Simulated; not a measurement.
Species: Cm IV. Configuration: [Rn] 5f7. Method: Dirac Kohn-Sham, LB94 model potential, spin-unpolarised, spherical densities, finite nucleus; open shells fill j = l - 1/2 first; Fermi nuclear charge, rms radius 5.8153 fm; computed with a radial shooting solver on a logarithmic mesh with Libxc functionals.

Normalised radial functions P(r) = r R(r) (large component), r in bohr:

| r | 6p1/2 | 6d3/2 |
|---|---|---|
| 0.001324 | 0.0185 | 0.0001 |
| 0.001809 | 0.0246 | 0.0001 |
| 0.002471 | 0.0331 | 0.0002 |
| 0.003376 | 0.0450 | 0.0004 |
| 0.004575 | 0.0608 | 0.0009 |
| 0.00625 | 0.0825 | 0.0018 |
| 0.008538 | 0.1106 | 0.0037 |
| 0.01166 | 0.1434 | 0.0075 |
| 0.01581 | 0.1741 | 0.0150 |
| 0.0216 | 0.1908 | 0.0291 |
| 0.0295 | 0.1693 | 0.0536 |
| 0.04031 | 0.0838 | 0.0906 |
| 0.05463 | -0.0636 | 0.1332 |
| 0.07463 | -0.2207 | 0.1614 |
| 0.102 | -0.2474 | 0.1323 |
| 0.1393 | -0.0345 | 0.0128 |
| 0.1888 | 0.2799 | -0.1508 |
| 0.2579 | 0.3264 | -0.2223 |
| 0.3523 | -0.0963 | -0.0646 |
| 0.4813 | -0.5167 | 0.2278 |
| 0.6576 | -0.2793 | 0.3394 |
| 0.8912 | 0.4526 | 0.0933 |
| 1.218 | 0.9532 | -0.3579 |
| 1.663 | 0.8445 | -0.6907 |
| 2.272 | 0.4380 | -0.7252 |
| 3.08 | 0.1350 | -0.4989 |
| 4.207 | 0.0201 | -0.2065 |
| 5.748 | 0.0012 | -0.0447 |
| 7.852 | 0.0000 | -0.0041 |

6p1/2: eigenvalue -66.406 eV, 4 radial nodes at r = 0.0485, 0.144, 0.333, 0.745 bohr, <r> = 1.48 bohr, 90 % of the charge inside 2.13 bohr. 6d3/2 (empty): eigenvalue -30.842 eV, 3 radial nodes at r = 0.143, 0.378, 0.954 bohr, <r> = 2.31 bohr, 90 % of the charge inside 3.37 bohr.

The calculation behind this needed 0.28 s on one thread (processor not recorded).
